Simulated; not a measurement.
Consider the ligand exchange at the Si–O bond: `O[SiH2]OC(O)F` + `C=C[SiH](O)O` → `C=C[SiH](O)O[SiH2]O` + `OC(O)F`.

Isolated molecules relaxed with PBE0-D4/def2-TZVP; ΔE leaves out vibrations. CCSD(T)/CBS adds triple-zeta CCSD(T) − MP2 to the extrapolated MP2 energy (def2 sets, frozen cores). DFT in def2-TZVPP. One conformer a species, not always the lowest.

`O[SiH2]OC(O)F`:

Z-matrix (Å, degrees):
```
Si
O 1 1.663
O 1 1.635 2 112.1
H 1 1.474 2 104.4 3 116.2
H 1 1.482 2 109.0 3 -123.4
C 2 1.365 1 124.6 3 44.1
H 3 0.959 1 117.1 2 -78.7
O 6 1.351 2 111.8 1 150.9
F 6 1.400 2 107.7 1 29.9
H 6 1.092 2 112.8 1 -86.6
H 8 0.965 6 108.1 2 -40.9
```

`C=C[SiH](O)O`:

```xyz
11

C    -0.176   -1.255    1.388
C     0.482   -0.176    0.971
Si   -0.037    0.828   -0.493
O    -1.348    0.043   -1.103
O     1.183    0.986   -1.585
H     0.151   -1.837    2.246
H    -1.073   -1.599    0.883
H     1.375    0.127    1.516
H    -0.370    2.233   -0.158
H    -1.823    0.470   -1.817
H     1.634    0.181   -1.850
```

`C=C[SiH](O)O[SiH2]O`:

Z-matrix (Å, degrees):
```
Si
C 1 1.845
O 1 1.633 2 109.6
O 1 1.652 2 106.8 3 119.7
H 1 1.484 2 113.2 3 -120.2
C 2 1.330 1 122.8 3 5.2
H 2 1.089 1 118.8 3 -175.1
Si 3 1.638 1 138.2 2 95.2
H 4 0.959 1 116.6 2 155.4
H 6 1.086 2 122.3 1 179.9
H 6 1.086 2 121.5 1 -0.2
O 8 1.638 3 111.2 1 29.1
H 8 1.486 3 107.5 1 -93.0
H 8 1.477 3 109.3 1 146.2
H 12 0.961 8 116.2 3 -46.6
```

`OC(O)F`:

Cartesian coordinates in Å:
```
O -0.790 0.001 -0.899
C 0.219 -0.329 -0.016
O 0.331 0.550 1.026
F 1.349 -0.324 -0.771
H -1.621 -0.008 -0.414
H 0.103 -1.327 0.420
H 0.410 1.437 0.653
```

```csv
level,ΔE (kJ/mol)
ωB97M-V,-14.1
B2PLYP,-12.8
PBE0,-13.2
MP2/def2-QZVPP,-15.2
```

(1) What does CCSD(T)/CBS give? (An estimate is asked.)

Largest T1 diagnostic among the species: 0.012.

## Answers

(1) The program gave: -15.8 kJ/mol. The listed levels differ from it by 1.7, 3.0, 2.6, 0.6 kJ/mol.

The D4 term adds −5.4 kJ/mol with B3LYP and −3.4 kJ/mol with PBE0; it sums over pairs of atoms, weighted by their polarisabilities, and B3LYP, whose exchange is more repulsive, gets the larger term. From PBE to PBE0 (25 % exact exchange), in def2-TZVPP and without D4, ΔE moves by −3.5 kJ/mol.

B3LYP here is the variant with VWN-RPA as its local correlation; programs differ in this.

CCSD(T)/CBS has its own doubt, a few kJ/mol and more with outer-core shells, so smaller differences from it don't rank the levels.

Wall times of runs on species here (7 to 15 atoms): PBE0-D4/def2-TZVPP single point (4 runs), 2.1 to 6.5 s each on 2 to 4 threads, plus one NVIDIA H100 GPU for one of the runs; wB97M-V/def2-TZVPP single point (4 runs), 7 to 13 s each on 2 to 4 threads, plus one NVIDIA H100 GPU for one of the runs; PBE0-D4/def2-TZVP relaxation (4 runs), 15 to 77 s each on 2 to 4 threads, plus one NVIDIA H100 GPU for one of the runs; PBE0-D4/def2-TZVP vibrational analysis (2 runs), 60 s to 2.1 min each on 2 to 4 threads. They ran on various AMD EPYC and Arm Neoverse processors. The hosts and some GPUs were shared, and the program was a development build.
